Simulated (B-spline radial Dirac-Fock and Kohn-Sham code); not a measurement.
# X-ray scattering factor of Rf⁹⁶⁺

System: the Rf⁹⁶⁺ ion, configuration [He] 2s2 2p4 (predicted ground configuration).

The run's input, task.json:

```json
{"items": [{
  "Z": 104,
  "q": 96,
  "cfg": [[1, 0, 2], [2, 0, 2], [2, 1, 4]],
  "A": 267,
  "rrms": 5.9532,
  "do": ["scatter"],
  "s": [0.0, 0.05, 0.1, 0.15, 0.2, 0.25, 0.3, 0.35, 0.4, 0.45, 0.5, 0.6, 0.7, 0.8, 0.9, 1.0, 1.1, 1.2, 1.4, 1.6, 1.8, 2.0, 2.5, 3.0, 3.5, 4.0, 5.0, 6.0],
  "pz": [0, 0.1, 0.2, 0.3, 0.4, 0.5, 0.6, 0.8, 1.0, 1.2, 1.4, 1.6, 1.8, 2.0, 2.5, 3.0, 4.0, 5.0, 7.0, 10.0, 15.0, 20.0, 30.0, 40.0, 60.0, 100.0],
  "hv_scatter": [2000, 8047.8, 10000, 20000, 30000, 100000, 500000, 1000000]
}]}
```

Run with: `python xray_run.py task.json out`

The computed values come from a radial B-spline solver: Dirac-Fock densities. f₀ is the Fourier transform of the spherical electron density, S the Waller-Hartree incoherent function, and s = sin θ/λ. The electron scattering factor follows from the Mott-Bethe formula f_e = 0.023934 Å⁻¹·(Z − f₀)/s².

```
s (Å⁻¹)     f₀      S  f_e (Å)
      0  8.000  0.000        –
   0.05  8.000  0.000  919.068
    0.1  7.999  0.001  229.769
   0.15  7.998  0.003  102.121
    0.2  7.996  0.006   57.444
   0.25  7.993  0.009   36.765
    0.3  7.990  0.013   25.532
   0.35  7.987  0.017   18.759
    0.4  7.983  0.023   14.363
   0.45  7.978  0.029   11.349
    0.5  7.973  0.035    9.193
    0.6  7.961  0.051    6.385
    0.7  7.947  0.069    4.692
    0.8  7.931  0.090    3.593
    0.9  7.912  0.114    2.839
      1  7.892  0.140    2.300
    1.1  7.870  0.169    1.901
    1.2  7.845  0.201    1.598
    1.4  7.790  0.271    1.175
    1.6  7.728  0.352    0.900
    1.8  7.658  0.441    0.712
      2  7.581  0.538    0.577
    2.5  7.360  0.815    0.370
      3  7.103  1.131    0.258
    3.5  6.817  1.476    0.190
      4  6.508  1.838    0.146
      5  5.853  2.578    0.094
      6  5.188  3.289    0.066
```

f₀ starts at the number of electrons, 8. The sum of ⟨r²⟩ over the electrons is 0.01480 bohr². For an ion f_e diverges as s goes to zero, because of the net charge.
